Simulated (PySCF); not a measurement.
## [Eu(C6H6)2]3+ at several levels of theory

Computed with PySCF 2.14.0 (density fitting, no spin-orbit coupling) at the geometry relaxed with PBE:

```xyz
25
[Eu(C6H6)2]3+ (singlet in the valence; each metal's 4f electrons, 6 of them, lie in its core potential, out of spins and levels)
Eu    0.6615    0.2404    0.0002
C     1.1591    0.2806    2.8005
C     0.1992    1.3068    2.5879
C    -1.0883    0.9825    2.0798
C    -1.4184   -0.3693    1.7901
C    -0.4567   -1.3961    1.9987
C     0.8303   -1.0706    2.5062
H     2.1442    0.5270    3.2389
H     0.4391    2.3520    2.8586
H    -1.8493    1.7755    1.9636
H    -2.4395   -0.6284    1.4601
H    -0.7271   -2.4528    1.8225
H     1.5616   -1.8739    2.7136
C     1.1763   -0.4296   -2.7142
C     0.2593   -1.4139   -2.2532
C    -1.0430   -1.0317   -1.8344
C    -1.4296    0.3372   -1.8732
C    -0.5131    1.3200   -2.3336
C     0.7901    0.9369   -2.7543
H     2.1735   -0.7333   -3.0838
H     0.5447   -2.4820   -2.2680
H    -1.7734   -1.8046   -1.5365
H    -2.4599    0.6297   -1.6039
H    -0.8277    2.3773   -2.4098
H     1.4864    1.6964   -3.1559
```

```json
{"level": "PBE", "basis": "Eu lcecp-1-SVP with ECP52, C def2-SVP, H def2-SVP", "state": "singlet", "HOMO (eV)": "-19.75", "gap (eV)": "3.31", "charge on Eu1 (e)": "1.19", "population of f-type functions on Eu1 (polarisation alone where 4f lies in the core)": "0.03", "dipole about the centre of mass (D)": "0.02", "largest force component (eV/Å)": "0.02"}
{"level": "PBE", "basis": "Eu lcecp-1-TZVP with ECP52, C def2-TZVP, H def2-TZVP", "state": "singlet", "HOMO (eV)": "-19.58", "gap (eV)": "3.32", "charge on Eu1 (e)": "1.27", "population of f-type functions on Eu1 (polarisation alone where 4f lies in the core)": "0.04", "dipole about the centre of mass (D)": "0.09", "largest force component (eV/Å)": "0.32"}
```

In the lcecp rows the 4f levels are missing from HOMO and gap, and the state counts the valence alone.

Charges are Mulliken's, which hang on the basis. The relaxation used the grid (50, 194), these runs (75, 302) or, all-electron (x2c bases, spin-free X2C Hamiltonian), (99, 590).

Task: Order these levels, in the first row's basis, by the HOMO–LUMO gap they give here, smallest first.
A. TPSSh
B. r2SCAN
C. BLYP
D. M06-L

Result: C (3.18 eV), B (3.66 eV), D (3.70 eV), A (4.19 eV).

Task: And their other results?

Result: 
| level | state | HOMO (eV) | gap (eV) | charge on Eu1 (e) | population of f-type functions on Eu1 (polarisation alone where 4f lies in the core) | dipole about the centre of mass (D) | largest force component (eV/Å) |
| --- | --- | --- | --- | --- | --- | --- | --- |
| r2SCAN | singlet | -19.94 | 3.66 | 1.34 | 0.03 | 0.19 | 0.23 |
| TPSSh | singlet | -20.10 | 4.19 | 1.30 | 0.03 | 0.13 | 0.29 |
| M06-L | singlet | -19.87 | 3.70 | 1.42 | 0.03 | 0.31 | 0.30 |
| BLYP | singlet | -19.49 | 3.18 | 1.06 | 0.03 | 0.01 | 0.25 |

In the first row's basis the gap widens with exact exchange: 3.2 to 3.7 eV for BLYP, PBE, r2SCAN, M06-L (none); 4.2 eV for TPSSh (a fixed share).

No frequency check is given that shows the relaxed geometry to be a minimum, and it was reached by following one of several unstable modes of a saddle point. An lcecp potential fixes the number of 4f electrons, so in runs with it no electron can move into or out of that shell.

Time and hardware: 6 timed runs behind this (inputs of 25 atoms) took 16 to 88 s of wall time each (median 37 s), on 8 threads of Arm Neoverse V1. The hosts were shared, so the times are rough.
